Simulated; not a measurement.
Values are calculated unless marked as measured or tabulated.
Problem. The mean radii <r> (bohr) of the occupied orbitals of an atom or ion are listed with their occupations. Code: a radial shooting solver on a logarithmic mesh with Libxc functionals. Model: non-relativistic Kohn-Sham, MS2 meta-GGA, spin-polarised, spherical densities, point nucleus; meta-GGA in the generalised Kohn-Sham scheme.

| orbital | occ. | <r> |
|---|---|---|
| 1s down | 1 | 0.01324 |
| 1s up | 1 | 0.01324 |
| 2s up | 1 | 0.05500 |
| 2s down | 1 | 0.05500 |
| 2p up | 3 | 0.04628 |
| 2p down | 3 | 0.04628 |
| 3s up | 1 | 0.1347 |
| 3s down | 1 | 0.1347 |
| 3p up | 3 | 0.1272 |
| 3p down | 3 | 0.1272 |
| 3d up | 5 | 0.1093 |
| 3d down | 5 | 0.1093 |
| 4s up | 1 | 0.2770 |
| 4s down | 1 | 0.2770 |
| 4p up | 3 | 0.2739 |
| 4p down | 3 | 0.2739 |
| 4d up | 5 | 0.2648 |
| 4d down | 5 | 0.2648 |
| 4f up | 7 | 0.2431 |
| 4f down | 7 | 0.2431 |
| 5s up | 1 | 0.5384 |
| 5s down | 1 | 0.5384 |
| 5p up | 3 | 0.5501 |
| 5p down | 3 | 0.5501 |
| 5d up | 5 | 0.5772 |
| 5d down | 5 | 0.5772 |
| 5f up | 7 | 0.6460 |
| 5f down | 7 | 0.6460 |
| 6s up | 1 | 1.115 |
| 6s down | 1 | 1.115 |
| 6p up | 3 | 1.198 |
| 6p down | 3 | 1.198 |
| 6d up | 5 | 1.476 |
| 6d down | 5 | 1.475 |
| 7s up | 1 | 2.795 |
| 7s down | 1 | 2.756 |
| 7d up | 2 | 6.150 |

Name the element and its charge. Open shells, if any, are filled with parallel spins first.

Solution. Z = 114, flerovium, charge 0: Fl in [Rn] 5f14 6d10 7s2 7d2. The 1s radius gives Z: for a bare nucleus <r> = 1.5/Z, 0.01316 bohr for Z = 114, and screening makes it slightly larger (0.01324 here). The occupations add up to 114, and the charge is Z minus that.

Cost: the run behind this needed 0.26 s of wall time on one thread (processor not recorded).
